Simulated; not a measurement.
C3H6SSi, SMILES `S[SiH2]C1=CC1`, relaxed with RKS PBE0-D4/def2-TZVP from a PBE-D4/def2-SVP geometry. The force threshold is 0.005 eV/Å; the program also tests the step.

Total charge 0; spin multiplicity 1.

Start:

```xyz
11

S    -2.081    0.425   -1.791
Si   -1.241    0.880    0.152
C     0.356   -0.021    0.384
C     1.667   -0.062    0.522
C     1.023   -1.404    0.391
H    -1.045    0.983   -2.478
H    -2.270    0.375    1.121
H    -1.027    2.357    0.339
H     2.606    0.490    0.639
H     1.101   -1.968   -0.560
H     0.910   -2.055    1.282
```

**Question.** By how much does the energy fall, and how many steps does the optimiser take? (Estimate.)

**Answer.** Computed: 5.95 kJ/mol, in 10 steps, 1 of them rejected.

**Question.** Which bonds change most? (Estimate.)

**Answer.** The program gave: S1–Si2 from 2.165 to 2.138 Å; C3–C4 from 1.319 to 1.298 Å; C5–H11 from 1.109 to 1.089 Å; Si2–H8 from 1.504 to 1.484 Å.

**Question.** Give the relaxed structure. (Best estimate.)

**Answer.** The program gave:
```xyz
11

S    -2.086    0.442   -1.770
Si   -1.223    0.864    0.140
C     0.352   -0.038    0.362
C     1.639   -0.063    0.526
C     1.025   -1.402    0.391
H    -1.075    0.995   -2.462
H    -2.235    0.382    1.111
H    -0.984    2.318    0.314
H     2.553    0.492    0.659
H     1.134   -1.956   -0.541
H     0.900   -2.033    1.270
```

Wall-clock time of a run on this molecule (11 atoms): PBE0-D4/def2-TZVP relaxation, 14 s. It ran on 4 threads of AMD EPYC 9R45. The host was shared, so the time is rough. The program was a development build.
